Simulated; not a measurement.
Born–Oppenheimer molecular dynamics of Ge₂H₆ (8 atoms, charge 0, multiplicity 1). It starts from a relaxed structure.

Method: RKS PBE/def2-SVP.

- ensemble: NVT, Nosé–Hoover chain
- time step: 1 fs
- steps asked: 166
- set temperature: 500 K
- thermostat: time constant 100 fs, chain length 3 (defaults)
- masses: H 2.014 u
- seed: 985184

Frames 10 fs apart, positions in Å, forces in eV/Å.

Velocities at 20.0 fs (Å/ps):

```
Ge -0.62 -0.20 -0.83
Ge -0.11 -0.32 1.16
H -0.75 3.96 3.39
H -1.83 15.71 -6.63
H 5.05 -5.21 9.07
H 3.81 -5.71 -9.98
H 1.11 17.14 -9.20
H 19.12 -7.11 1.55
```

```xyz
8
Properties=species:S:1:pos:R:3:forces:R:3 time_fs=20.0 energy_less_start_eV=0.235 T=201
Ge -0.004 -0.004 -0.058 -0.24 -0.45 1.32
Ge 0.007 0.014 2.453 -0.14 -0.97 -0.42
H -1.413 -0.337 2.976 -0.05 0.17 0.08
H 0.854 -1.291 2.849 -0.15 0.72 -0.08
H 0.523 1.309 3.137 0.07 -0.09 -0.08
H 1.469 0.271 -0.298 0.49 -0.13 -0.56
H -0.885 1.027 -0.694 -0.41 0.88 -0.30
H -0.647 -1.327 -0.563 0.43 -0.13 0.05
8
Properties=species:S:1:pos:R:3:forces:R:3 time_fs=30.0 energy_less_start_eV=0.180 T=280
Ge -0.011 -0.004 -0.060 0.47 0.98 0.11
Ge 0.003 0.009 2.461 -0.66 0.45 -0.72
H -1.423 -0.264 3.020 0.06 0.01 -0.02
H 0.898 -1.144 2.811 0.51 -0.77 0.27
H 0.579 1.245 3.194 -0.02 0.16 -0.19
H 1.520 0.183 -0.486 -0.61 -0.03 0.11
H -0.850 1.207 -0.763 0.45 -0.93 0.46
H -0.404 -1.426 -0.549 -0.19 0.12 -0.02
8
Properties=species:S:1:pos:R:3:forces:R:3 time_fs=40.0 energy_less_start_eV=0.351 T=69
Ge -0.012 0.005 -0.059 1.08 -1.30 1.08
Ge -0.006 0.006 2.460 1.05 -0.62 -0.30
H -1.419 -0.189 3.062 -0.01 -0.17 -0.01
H 1.045 -1.181 2.850 -0.88 0.58 -0.19
H 0.628 1.240 3.164 -0.10 0.13 -0.22
H 1.399 0.093 -0.654 0.57 0.30 0.19
H -0.717 1.126 -0.704 -1.07 0.84 -0.61
H -0.245 -1.467 -0.534 -0.63 0.23 0.06
8
Properties=species:S:1:pos:R:3:forces:R:3 time_fs=50.0 energy_less_start_eV=0.213 T=256
Ge -0.002 0.005 -0.047 0.05 0.69 -0.38
Ge -0.006 -0.002 2.455 -0.42 1.19 -0.74
H -1.410 -0.180 3.091 0.02 -0.06 -0.12
H 0.917 -1.092 2.850 0.68 -1.08 0.38
H 0.630 1.297 3.034 -0.12 0.02 -0.09
H 1.428 0.129 -0.714 -0.22 0.17 0.44
H -0.888 1.170 -0.772 0.42 -0.89 0.56
H -0.362 -1.429 -0.505 -0.41 -0.05 -0.06
8
Properties=species:S:1:pos:R:3:forces:R:3 time_fs=60.0 energy_less_start_eV=0.161 T=344
Ge 0.009 0.008 -0.037 -0.43 -1.14 0.47
Ge -0.006 -0.001 2.441 0.66 -0.69 -0.23
H -1.402 -0.199 3.073 -0.11 0.06 -0.06
H 0.901 -1.256 2.944 -0.47 0.89 -0.28
H 0.585 1.367 2.864 0.07 -0.05 0.24
H 1.425 0.244 -0.602 0.08 -0.09 -0.05
H -0.977 0.962 -0.669 -0.34 0.75 -0.16
H -0.644 -1.371 -0.484 0.54 0.27 0.07
8
Properties=species:S:1:pos:R:3:forces:R:3 time_fs=70.0 energy_less_start_eV=0.270 T=220
Ge 0.015 0.002 -0.023 -1.20 0.56 0.37
Ge 0.000 -0.005 2.422 -0.59 0.73 -0.44
H -1.429 -0.190 3.015 0.03 0.15 -0.12
H 0.782 -1.169 2.971 0.63 -0.44 0.30
H 0.557 1.404 2.793 0.03 -0.23 0.28
H 1.444 0.335 -0.497 -0.06 -0.16 -0.31
H -1.125 0.981 -0.563 0.74 0.11 0.25
H -0.731 -1.258 -0.458 0.41 -0.72 -0.33
8
Properties=species:S:1:pos:R:3:forces:R:3 time_fs=80.0 energy_less_start_eV=0.079 T=490
Ge 0.006 -0.002 -0.003 -0.44 -0.15 -0.32
Ge 0.001 -0.003 2.399 0.27 -0.46 0.53
H -1.456 -0.120 2.908 -0.07 -0.02 0.04
H 0.854 -1.158 3.084 -0.28 0.42 -0.30
H 0.553 1.366 2.850 0.09 0.12 0.14
H 1.440 0.353 -0.521 -0.30 -0.16 -0.09
H -1.036 1.111 -0.397 0.33 -0.16 -0.05
H -0.593 -1.366 -0.546 0.40 0.41 0.04
8
Properties=species:S:1:pos:R:3:forces:R:3 time_fs=90.0 energy_less_start_eV=0.223 T=338
Ge -0.007 -0.009 0.016 0.67 0.07 -0.33
Ge 0.004 -0.003 2.381 0.19 0.20 1.10
H -1.498 -0.053 2.809 0.16 -0.15 0.10
H 0.876 -1.064 3.119 -0.24 -0.12 -0.15
H 0.571 1.343 2.960 -0.14 -0.10 -0.28
H 1.355 0.312 -0.607 0.45 0.16 0.02
H -0.839 1.248 -0.258 -0.53 -0.01 -0.40
H -0.306 -1.365 -0.642 -0.56 -0.06 -0.05
8
Properties=species:S:1:pos:R:3:forces:R:3 time_fs=100.0 energy_less_start_eV=0.359 T=178
Ge -0.013 -0.013 0.028 1.06 1.01 -1.57
Ge 0.007 -0.001 2.374 -0.11 0.01 0.91
H -1.490 -0.050 2.758 -0.09 -0.15 0.18
H 0.829 -1.060 3.118 0.01 -0.41 0.01
H 0.544 1.314 2.968 0.06 0.33 -0.16
H 1.396 0.323 -0.657 -0.36 0.03 0.52
H -0.842 1.336 -0.288 0.07 -1.00 -0.12
H -0.231 -1.348 -0.750 -0.64 0.17 0.23
8
Properties=species:S:1:pos:R:3:forces:R:3 time_fs=110.0 energy_less_start_eV=0.171 T=451
Ge -0.005 -0.009 0.024 0.34 -0.72 -0.72
Ge 0.010 0.002 2.380 -0.05 -0.65 1.24
H -1.495 -0.113 2.785 0.14 0.02 0.11
H 0.780 -1.214 3.111 -0.33 0.73 -0.45
H 0.529 1.388 2.890 0.02 -0.24 -0.06
H 1.365 0.363 -0.515 0.61 0.10 -0.19
H -0.905 1.104 -0.412 -0.71 0.75 -0.25
H -0.441 -1.282 -0.765 -0.02 0.01 0.32
8
Properties=species:S:1:pos:R:3:forces:R:3 time_fs=120.0 energy_less_start_eV=0.376 T=227
Ge 0.007 -0.007 0.007 -0.86 1.04 -0.87
Ge 0.010 0.000 2.400 -1.23 0.65 -0.36
H -1.461 -0.167 2.870 -0.05 0.19 0.05
H 0.670 -1.195 2.975 0.92 -0.80 0.53
H 0.533 1.393 2.792 0.19 -0.01 0.29
H 1.480 0.420 -0.410 -0.60 -0.32 -0.23
H -1.134 1.031 -0.586 1.08 -0.31 0.59
H -0.683 -1.229 -0.648 0.56 -0.43 0.01
8
Properties=species:S:1:pos:R:3:forces:R:3 time_fs=130.0 energy_less_start_eV=0.292 T=361
Ge 0.010 0.003 -0.021 -0.45 -1.36 0.75
Ge -0.002 0.001 2.420 0.46 -0.90 0.10
H -1.437 -0.144 2.989 -0.02 0.09 0.04
H 0.831 -1.312 2.966 -0.47 1.13 -0.33
H 0.618 1.373 2.815 0.04 -0.18 0.27
H 1.429 0.359 -0.429 0.38 -0.11 -0.44
H -1.013 0.925 -0.566 -0.67 1.22 -0.41
H -0.674 -1.341 -0.508 0.73 0.12 0.03
```

Of the whole run (166 fs, mean temperature of the second half 355 K): The conserved energy stayed within 0.46 meV per atom of its start (net change 0.27 meV per atom), so the integration is sound. The mean temperature of the second half is 29 % below the set value. A run of 0.17 ps of so small a system gives no equilibrium averages.

The run took 3.5 min on 2 threads of Arm Neoverse V1 (shared host), peak memory 0.13 GiB.
